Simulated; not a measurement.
Gas-phase electronic energies from the program, PBE0-D4/def2-TZVP geometries. CCSD(T)/CBS adds triple-zeta CCSD(T) − MP2 to the extrapolated MP2 energy (def2 sets, frozen cores). Functionals use def2-TZVPP. One conformer a species, not always the lowest.

Consider the redistribution: `O[SiH](F)C[SiH3]` + `COB(S)OC` → `COB(S)O[SiH3]` + `CC[SiH](O)F`.

`O[SiH](F)C[SiH3]`:

```xyz
12

O    -1.325   -2.375    0.131
Si   -0.070   -1.335    0.221
F     0.446   -1.246    1.734
C    -0.495    0.387   -0.307
Si    0.904    1.634   -0.193
H    -2.153   -2.146    0.554
H     1.003   -1.942   -0.591
H    -0.841    0.344   -1.347
H    -1.333    0.756    0.295
H     0.501    2.920   -0.823
H     2.106    1.119   -0.902
H     1.258    1.886    1.226
```

`COB(S)OC`:

Z-matrix (Å, degrees):
```
C
O 1 1.411
H 1 1.090 2 107.7
H 1 1.094 2 111.1 3 119.3
H 1 1.094 2 111.1 3 -119.3
B 2 1.357 1 122.1 3 179.9
O 6 1.355 2 120.1 1 180.0
S 6 1.830 2 121.0 1 0.0
C 7 1.416 6 120.0 2 0.0
H 8 1.341 6 94.2 2 180.0
H 9 1.090 7 107.3 6 -179.9
H 9 1.093 7 111.1 6 -60.3
H 9 1.093 7 111.1 6 60.6
```

`COB(S)O[SiH3]`:

Z-matrix (Å, degrees):
```
C
O 1 1.415
H 1 1.092 2 108.6
H 1 1.091 2 111.8 3 -120.8
H 1 1.092 2 108.8 3 118.3
B 2 1.352 1 122.4 3 123.8
O 6 1.361 2 121.7 1 0.0
S 6 1.829 2 118.3 1 179.9
Si 7 1.649 6 136.5 2 -175.8
H 8 1.341 6 94.7 2 1.5
H 9 1.485 7 110.5 6 -29.8
H 9 1.484 7 109.3 6 91.2
H 9 1.482 7 107.1 6 -149.9
```

`CC[SiH](O)F`:

Cartesian coordinates in Å:
```
C -0.885 -0.801 1.007
C 0.414 -0.697 0.209
Si 0.708 0.990 -0.510
O -0.467 1.462 -1.544
F 2.115 0.945 -1.274
H -1.017 -1.800 1.428
H -1.755 -0.586 0.383
H -0.901 -0.091 1.838
H 0.427 -1.430 -0.607
H 1.275 -0.945 0.841
H 0.778 2.059 0.509
H -0.692 0.893 -2.281
```

Problem. Is it downhill or uphill in electronic energy at CCSD(T)/CBS, and by how much? (Estimate.)

Solution. Computed: Downhill: ΔE = -125.0 kJ/mol.

Problem. What do these levels give: PBE-D4, r2SCAN-D4, PBE0-D4, B2PLYP, PBE, r2SCAN, HF/def2-TZVPP, MP2/def2-TZVPP, SCS-MP2/def2-TZVPP, MP2/def2-QZVPP, SCS-MP2/def2-QZVPP, CCSD/CBS(def2)? (Best estimate.)

Solution. The calculation gave: PBE-D4 -111.9, r2SCAN-D4 -119.7, PBE0-D4 -116.9, B2PLYP -126.1, PBE -111.8, r2SCAN -119.6, HF/def2-TZVPP -135.0, MP2/def2-TZVPP -128.1, SCS-MP2/def2-TZVPP -128.3, MP2/def2-QZVPP -129.7, SCS-MP2/def2-QZVPP -129.9, CCSD/CBS(def2) -127.4 kJ/mol.

Largest T1 diagnostic among the species: 0.012.

In def2-TZVPP, CCSD(T) changes the Hartree–Fock value by +11.9 kJ/mol (the triples alone add +2.4 kJ/mol) and MP2 changes it by +6.8 kJ/mol. From PBE to PBE0 (25 % exact exchange), in def2-TZVPP and without D4, ΔE moves by −5.0 kJ/mol.

Wall-clock times of runs on species here (12 to 13 atoms): PBE0-D4/def2-TZVPP single point (4 runs), 2.4 to 5.5 s each on 2 to 4 threads, plus one NVIDIA H100 GPU for 2 of the runs; PBE-D4/def2-TZVPP single point (4 runs), 2.8 to 4.1 s each on 2 to 4 threads, plus one NVIDIA H100 GPU for 2 of the runs; r2SCAN-D4/def2-TZVPP single point (4 runs), 3.8 to 8.5 s each on 2 to 4 threads, plus one NVIDIA H100 GPU for 2 of the runs; PBE0-D4/def2-TZVP relaxation (4 runs), 27 to 85 s each on 2 to 4 threads, plus one NVIDIA H100 GPU for 2 of the runs; CCSD(T)/def2-TZVPP single point (4 runs), 5.5 s to 4.8 min each on 2 to 4 threads, plus one NVIDIA H100 GPU for 2 of the runs; PBE0-D4/def2-TZVP vibrational analysis, 2.9 min on 4 threads. They ran on AMD EPYC 7R13 or Arm Neoverse V1. The hosts and some GPUs were shared with other jobs. The program was a development build.
